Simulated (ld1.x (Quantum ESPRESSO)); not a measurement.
## Reading a pseudo-wave (americium (Am))

Columns: radius, all-electron u(r) and pseudo u(r) of the 6d shell (level -1.24 eV) of americium in the configuration [Xe] 4f14 5d10 5f7 6s2 6p6 6d0.5 7s1.5 7p0; LDA (PZ), scalar-relativistic, PAW scheme, ld1.x (Quantum ESPRESSO) 7.5.

```
r (bohr)  all-electron   pseudo
   0.235       -0.1344  -0.0007
   0.470        0.1075  -0.0057
   0.705        0.2103  -0.0184
   0.940        0.0577  -0.0415
   1.175       -0.1418  -0.0758
   1.410       -0.3030  -0.1205
   1.645       -0.4129  -0.1735
   1.880       -0.4801  -0.2312
   2.115       -0.5163  -0.2894
   2.350       -0.5314  -0.3436
   2.585       -0.5325  -0.3900
   2.820       -0.5244  -0.4256
   3.055       -0.5107  -0.4486
   3.290       -0.4934  -0.4590
   3.525       -0.4740  -0.4580
   3.760       -0.4534  -0.4476
   3.995       -0.4322  -0.4310
   4.230       -0.4108  -0.4109
   4.465       -0.3896  -0.3896
   4.700       -0.3687  -0.3687
   4.935       -0.3482  -0.3482
   5.170       -0.3283  -0.3283
   5.405       -0.3091  -0.3091
   5.640       -0.2905  -0.2905
   5.875       -0.2727  -0.2727
   6.110       -0.2557  -0.2557
```

Question: How many radial nodes do the two functions have?

Answer: The all-electron 6d function has n − l − 1 = 3 (the table is too coarse to show those close to the nucleus); the pseudo-wave has 0, since the states of the same l below it are removed with the core.

Question: At about which radius was the pseudo-wave matched?

Answer: 4.70 bohr. The columns agree to 0.0005 from 4.23 bohr on; several derivatives are matched, so the curves merge somewhat inside the radius.

Question: Is the pseudo-wave norm-conserving?

Answer: No, it belongs to a PAW set: the norm inside the radius is not constrained, and the difference is carried by the augmentation charge.

The calculation behind this needed 4.8 s of wall time on one thread (processor not recorded).
